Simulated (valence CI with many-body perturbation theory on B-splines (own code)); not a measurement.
**Energy levels of Bh⁴⁴⁺**

Method: valence CI with perturbative core correlation (CI+MBPT): three valence electrons over a frozen Dirac-Fock core [Kr] 4d10 4f14, radial functions for each j: 11 s, 11 p, 9 d, 7 f, 5 g, 2 h, 1 i, with the one-electron correlation potential Σ1, the two-electron term Σ2, the three-electron term Σ3, Breit, model QED; selected CI, second order for the rest (own B-spline code, finite nucleus).

The last digits are not significant, and no measured levels were compared; by estimate large intervals hold to a few tenths of a per cent, small ones and those within an open d or f shell to about a per cent. The list stops below the first excitations out of the core. The start configuration was taken from a lighter ion of the sequence.

Levels 1 to 7 of 7, with energies above the lowest level, (5s^2 5p1/2) J=1/2. "Leading %" is the weight of the configuration and term that name the level; weights of strongly mixed levels are sums over their largest components and can fall short. In the jj column 3d3/2^4 stands for four electrons in 3d with j = 3/2. Lifetimes count E1, E2, E3, M1 and M2 decay at the calculated energies, and are blank where another channel may lead or the interval is too uncertain; long ones can be off by a factor of two.

```
No.  Configuration  Term    J  E (cm⁻¹)  Leading %  Lifetime      g  Second component              Leading jj
  1         5s2 5p   2P°  1/2         0        100            0.659                        5s^2 5p1/2 (100 %)
  2         5s 5p2    4P  1/2    817210         50   17.7 ps  2.073    32 % 5s 5p2 2S      5s 5p1/2^2 (100 %)
  3         5s2 5p   2P°  3/2   1618200        100   7.17 ns  1.330                        5s^2 5p3/2 (100 %)
  4         5s 5p2    4P  3/2   2343000         88   29.9 ps  1.631     9 % 5s 5p2 2D  5s 5p1/2 5p3/2 (100 %)
  5         5s 5p2    2D  5/2   2401000         63   40.3 ps  1.339    36 % 5s 5p2 4P   5s 5p1/2 5p3/2 (99 %)
  6         5s 5p2    2D  3/2   2471500         59    539 fs  1.020    37 % 5s 5p2 2P   5s 5p1/2 5p3/2 (98 %)
  7         5s 5p2    2P  1/2   2476800         68    360 fs  1.292    31 % 5s 5p2 4P   5s 5p1/2 5p3/2 (99 %)
```

The ionisation energy to 5s2 1S_0 of the next ion comes out as 1937.6 eV. All 7 levels together are meant to be complete up to 2716500 cm⁻¹.

Run time: the run behind this took 46 s (wall time) on one thread of AMD EPYC 9B45 (Zen 5). The host was shared with other jobs.
